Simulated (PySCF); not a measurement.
Several compounds and their computed core spectra got separated.

Method used: delta-SCF UKS SCAN, pcX-2 on the ionised atom, pcseg-1 elsewhere, spin-free X2C (PySCF). Geometries: PBE0-D3(BJ)/def2-SVP; isolated species, one conformer each.

Line lists (1s up to Mg, 2p3/2 beyond, nothing for Ge; areas count atoms within a level, one atom standing for each set equivalent by bonding):
1. C 1s: 290.03 eV; Si 2p3/2: 107.23 eV
2. C 1s: 289.82 (area 1), 290.08 (area 1), 290.51 (area 1), 290.59 (area 2), 292.07 (area 1) eV; O 1s: 538.29 eV; Si 2p3/2: 107.04 eV
3. C 1s: 289.71 (area 2), 289.78 (area 1), 290.44 (area 1) eV; Si 2p3/2: 106.49 eV
4. B 1s: 197.12 eV; O 1s: 539.38 eV; Si 2p3/2: 105.63 (area 1), 106.12 (area 1) eV

Structures:
A. `[SiH3][CH2][GeH]1[CH2]C[CH2]1`
B. `C=CO[SiH2]C1CCC1`
C. `OB(O)[Si@H]([SiH3])[GeH3]`
D. `[SiH3]C#C[SiH3]`

Q: Which list belongs to which compound?

A: 
- 1 = D: no other candidate has these counts of sites. C 1s: 290.03 alkyne carbon (×2); Si 2p3/2: 107.23 SiH3 silicon (×2).
- 2 = B: no other candidate has this set of levels. C 1s: 289.82 terminal =CH2 carbon, 290.08 sp3 carbon bound to silicon, 290.51 four-membered-ring carbon, 290.59 four-membered-ring carbon (×2), 292.07 vinylic carbon bearing oxygen; O 1s: 538.29 silyl ether oxygen; Si 2p3/2: 107.04 oxygen-bound silicon.
- 3 = A: no other candidate has these counts of sites. C 1s: 289.71 sp3 carbon bound to germanium (×2), 289.78 sp3 carbon bound to silicon, 290.44 four-membered-ring carbon; Si 2p3/2: 106.49 SiH3 silicon.
- 4 = C: no other candidate has this set of levels. B 1s: 197.12 three-coordinate boron; O 1s: 539.38 boron-bound oxygen (×2); Si 2p3/2: 105.63 SiH silicon, 106.12 SiH3 silicon.

Spin–orbit coupling isn't in the SCF: each 2p doublet comes from a relaxed spin-free hole plus a matrix of the shell (mean-field spin–orbit coupling and the ground-state 2p splitting), with 2p3/2 averaged over its two sublevels. 2 of these hole states are spin-contaminated (⟨S²⟩ up to 0.86, against 0.75; counted from 0.85) and less certain.

Time and hardware: 4 timed runs behind this (inputs of 10 to 20 atoms) took 30 s to 3.8 min of wall time each, on one thread of Arm Neoverse N1 (where recorded). Some hosts were shared, so the times are rough.
